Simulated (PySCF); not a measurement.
PySCF was given this input:
```python
from pyscf import gto, scf

mol = gto.M(
    atom='''
C     1.922369    0.444329    0.102332
C     0.534671    0.501369   -0.378714
C    -0.389795   -0.474094    0.393120
C    -1.822350   -0.403519   -0.116075
H     2.597646   -0.301048   -0.270897
H     2.227063    1.019979    0.954784
H     0.130018    1.509443   -0.253950
H     0.487944    0.233533   -1.437771
H    -0.005336   -1.489284    0.278812
H    -0.360876   -0.221881    1.454740
H    -2.455535   -1.094157    0.436844
H    -2.222835    0.600863    0.004426
H    -1.867459   -0.665958   -1.170962
''',
    basis='6-31g*',
    charge=0,
    spin=1,
    verbose=3,
)

mf = scf.UHF(mol)
mf.kernel()
```

### Question
What does this run give for the nuclear repulsion energy, HOMO energy, Mulliken (on the basis functions themselves) charges in atom order, dipole moment, <S^2>?

### Answer

| Item | Result |
|---|---|
| nuclear repulsion energy | 123.6946 Eh |
| HOMO energy | -9.28 eV |
| Mulliken (on the basis functions themselves) charges in atom order | C1 -0.35, C2 -0.33, C3 -0.31, C4 -0.49, H5 0.17, H6 0.17, H7 0.16, H8 0.16, H9 0.16, H10 0.16, H11 0.17, H12 0.16, H13 0.16 |
| dipole moment | 0.19 D |
| <S^2> | 0.763 |

These values belong to the state on which the SCF converged, which isn't shown to be the lowest.
